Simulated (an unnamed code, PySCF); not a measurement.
CH₃ClF₂OSi, SMILES [Si](CO)(F)(F)Cl. Atoms are numbered in the order given.

```xyz
9

O     -2.4008     0.1542     0.1642
C     -1.4940    -0.8659    -0.2116
Si     0.2781    -0.3645     0.1162
F      0.6394    -0.3293     1.6842
F      1.3223    -1.3773    -0.5785
Cl     0.5717     1.5237    -0.6472
H     -2.1856     0.9519    -0.3400
H     -1.5998    -1.1758    -1.2721
H     -1.7301    -1.7577     0.3932
```
Charge 0, spin multiplicity 1.

Coordinates come from a B3LYP-D3(BJ)/def2-SVP optimisation. The structure was generated by enumeration, and PubChem lists no compound with its InChIKey, so it may never have been made. One conformer was computed; it need not be the lowest.

Two levels are set side by side: PBE-D3(BJ)/def2-SVP (unnamed code) and B3LYP-D3(BJ)/def2-SVP (unnamed code). Each level has its own optimised geometry; the coordinates shown are those of the second. Frequencies come from the Hessian of PySCF at each geometry. Differences are taken from unrounded values.

| quantity | B3LYP-D3(BJ) |
|---|---|
| mean bond length (Å) | 1.468 |
| bond O1–C2 (Å) | 1.416 |
| bond C2–Si3 (Å) | 1.871 |
| bond Si3–F4 (Å) | 1.609 |
| bond Si3–F5 (Å) | 1.612 |
| bond Si3–Cl6 (Å) | 2.058 |
| bond O1–H7 (Å) | 0.968 |
| bond C2–H8 (Å) | 1.110 |
| bond C2–H9 (Å) | 1.103 |
| highest harmonic wavenumber (cm⁻¹) | 3792 |
| mean harmonic wavenumber (cm⁻¹) | 1052 |
| zero-point energy (kcal/mol) | 31.57 |

Task: What does PBE-D3(BJ) give, and how far is it from B3LYP-D3(BJ)? (An estimate is asked for; the answer gives what the named calculation found.)

Result: 
```
quantity                            PBE-D3(BJ)  PBE-D3(BJ) minus B3LYP-D3(BJ)
----------------------------------  ----------  -----------------------------
mean bond length (Å)                     1.478                          0.009
bond O1–C2 (Å)                           1.418                          0.003
bond C2–Si3 (Å)                          1.880                          0.009
bond Si3–F4 (Å)                          1.622                          0.013
bond Si3–F5 (Å)                          1.625                          0.013
bond Si3–Cl6 (Å)                         2.067                          0.009
bond O1–H7 (Å)                           0.977                          0.010
bond C2–H8 (Å)                           1.119                          0.010
bond C2–H9 (Å)                           1.111                          0.008
highest harmonic wavenumber (cm⁻¹)        3663                           -128
mean harmonic wavenumber (cm⁻¹)           1022                            -30
zero-point energy (kcal/mol)             30.68                          -0.89
```

GGA bonds tend to be longer and softer than those of functionals with exact exchange. Differences between two approximate levels are no errors against the true value.
